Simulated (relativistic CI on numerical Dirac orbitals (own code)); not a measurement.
Inner-shell lines of Bh89+

Computed by Dirac-Coulomb-Breit CI, KLI orbitals optimised for each configuration, QED by a radiative potential, unscaled Slater integrals (own radial code, finite nucleus).

CI space (outside the closed core 1s2 2s2 3s2 3p6): 2p6, 2p5.3d, 2p5.4s, 2p5.4d. Levels of other configurations are missing.

The table holds the strongest lines. The upper levels have an inner-shell vacancy. Auger decay, open to those above the ionisation limit, is not computed, and radiative decays to configurations outside the model are missing too. Absolute energies can be off by a few tenths of a per cent, so close lines can change order. LS names give the leading component, which can be well under half, for lower levels too. Brackets number the levels in order of energy.

| λ (Å) | Upper | Lower | A (s⁻¹) | gA (s⁻¹) |
| --- | --- | --- | --- | --- |
| 0.639356 | 2p5.3d 3P°_1 [4] | 2p6 1S_0 [1] | 9.03e+14 | 2.71e+15 |
| 0.623538 | 2p5.3d 1P°_1 [9] | 2p6 1S_0 [1] | 1.19e+16 | 3.56e+16 |
| 0.509683 | 2p5.4s 1P°_1 [11] | 2p6 1S_0 [1] | 3.28e+14 | 9.84e+14 |
| 0.485408 | 2p5.4d 3P°_1 [14] | 2p6 1S_0 [1] | 2.91e+14 | 8.73e+14 |
| 0.481749 | 2p5.4d 1P°_1 [19] | 2p6 1S_0 [1] | 3.91e+15 | 1.17e+16 |
| 0.445652 | 2p5.3d 3D°_1 [21] | 2p6 1S_0 [1] | 8.35e+15 | 2.51e+16 |
| 0.378774 | 2p5.4s 3P°_1 [25] | 2p6 1S_0 [1] | 8.90e+13 | 2.67e+14 |
| 0.365055 | 2p5.4d 3D°_1 [27] | 2p6 1S_0 [1] | 3.15e+15 | 9.46e+15 |

Time and hardware: the calculation behind this took 0.17 s of wall time on one thread (processor not recorded).
